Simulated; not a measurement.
Consider the substitution at a C–C bond: `OC[CH2][InH2]` + silanol → `OCO[SiH3]` + `[CH3][InH2]`.

Gas-phase electronic energies from the program, PBE0-D4/def2-TZVP geometries. CBS: MP2 limit from def2 TZ/QZ plus the TZ coupled-cluster correction, frozen cores. Functionals use def2-TZVPP. Elements past krypton have def2 core potentials. For In outer-core shells are correlated without core-valence functions, which leaves a few kJ/mol of doubt a bond. Each species was taken in one conformer, which may not be the lowest. Close contacts that the SMILES don't draw, and that count in the energies: In···O 2.48 Å in `OC[CH2][InH2]`.

CCSD(T)/CBS gives +11.3 kcal/mol.

Question: Another level gave +9.4 kcal/mol. Which?
A. CAM-B3LYP/def2-TZVPP
B. PBE0-D4/def2-TZVPP
C. LDA (SPW92)/def2-TZVPP
D. MP2/def2-TZVPP

Answer: C. LDA (SPW92) 9.4, PBE0-D4 8.1, MP2/def2-TZVPP 10.9, CAM-B3LYP 6.7 kcal/mol.

Largest T1 diagnostic among the species: 0.013.

At CCSD(T), def2-SVP lies −2.8 kcal/mol from the extrapolated value and def2-TZVPP −1.8 kcal/mol. Leaving LDA and LC-ωPBE aside and taking each functional with its dispersion term where it has one, the values, not all of them listed here, spread over 2.2 kcal/mol, from BLYP-D4 to PBE-QIDH. LDA lies +2.0 kcal/mol from PBE without D4. The D4 term adds +1.0 kcal/mol with B3LYP and +0.5 kcal/mol with PBE0; it sums over pairs of atoms, weighted by their polarisabilities, and B3LYP, whose exchange is more repulsive, gets the larger term.

B3LYP here is the variant with VWN-RPA as its local correlation; programs differ in this.

CCSD(T)/CBS has its own doubt, a few kJ/mol and more with outer-core shells, so smaller differences from it don't rank the levels.

Wall times of runs on species here (6 to 11 atoms): BLYP-D4/def2-TZVPP single point (4 runs), 0.9 to 2.7 s each; LC-wPBE/def2-TZVPP single point (3 runs), 2.5 to 3.2 s each; PBE0-D4/def2-TZVP relaxation (4 runs), 6 to 39 s each; PBE0-D4/def2-TZVP vibrational analysis (4 runs), 22 s to 2.4 min each. They ran on 2 to 4 threads of Arm Neoverse V1 or Arm Neoverse V2 (where recorded). Some hosts were shared with other jobs. The program was a development build.
